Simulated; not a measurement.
Reactions of `C[SiH2][B]([AlH2])[SiH3]`.

Computed with an electronic-structure code on PBE0-D4/def2-TZVP structures; ΔE is electronic, products minus reactants. CBS: MP2 limit from def2 TZ/QZ plus the TZ coupled-cluster correction, frozen cores. This one scheme is used for every species. Functionals use def2-TZVPP. B3LYP here is the variant with VWN-RPA as its local correlation; programs differ in this. def2 core potentials past Kr. For Te outer-core shells are correlated without core-valence functions, which leaves a few kJ/mol of doubt a bond. Each species was taken in one conformer, which may not be the lowest.

| reaction | B3LYP-D4 (eV) |
| --- | --- |
| `C[SiH2][B]([AlH2])[SiH3]` + `N=C[SiH3]` → `[AlH2]/[N]=C\[SiH3]` + `C[SiH2]B[SiH3]` | -0.95 |
| `C[SiH2][B]([AlH2])[SiH3]` + `CB[TeH]` → `CB[Te][AlH2]` + `C[SiH2]B[SiH3]` | -1.09 |
| `C[SiH2][B]([AlH2])[SiH3]` + `C[Si](O)(F)Cl` → `C[Si](F)(Cl)[O][AlH2]` + `C[SiH2]B[SiH3]` | -1.74 |
| `C[SiH2][B]([AlH2])[SiH3]` + `FC(F)(F)S` → `CSC(F)(F)F` + `[AlH2][B]([SiH3])[SiH3]` | 0.36 |
| `C[SiH2][B]([AlH2])[SiH3]` + CH₃SH → `C[S][AlH2]` + `C[SiH2]B[SiH3]` | -1.18 |
| `C[SiH2][B]([AlH2])[SiH3]` + `OC(F)[TeH]` → `COC(F)[TeH]` + `[AlH2][B]([SiH3])[SiH3]` | 0.87 |
| `C[SiH2][B]([AlH2])[SiH3]` + `CCN` → `CC[NH][AlH2]` + `C[SiH2]B[SiH3]` | -1.06 |
| `C[SiH2][B]([AlH2])[SiH3]` + HCl → `[AlH2][Cl]` + `C[SiH2]B[SiH3]` | -1.74 |

Question: Give the CCSD(T)/CBS values in the same order. (Estimate.)

Answer: Computed: -0.84, -1.13, -1.72, 0.37, -1.19, 0.91, -1.03, -1.74 eV.

Largest T1 diagnostic: 0.015, for `[AlH2]/[N]=C\[SiH3]`.

Wall-clock times of runs on species here (2 to 15 atoms): PBE0-D4/def2-TZVPP single point (19 runs), 0.2 to 6 s each on 2 to 4 threads; CCSD(T)/def2-TZVPP single point (19 runs), 0.25 s to 19 min each on 2 to 4 threads, plus one NVIDIA H100 GPU for one of the runs. They ran on various AMD EPYC, Arm Neoverse and Intel Xeon processors (where recorded). Some hosts and some GPUs were shared, and the program was a development build.
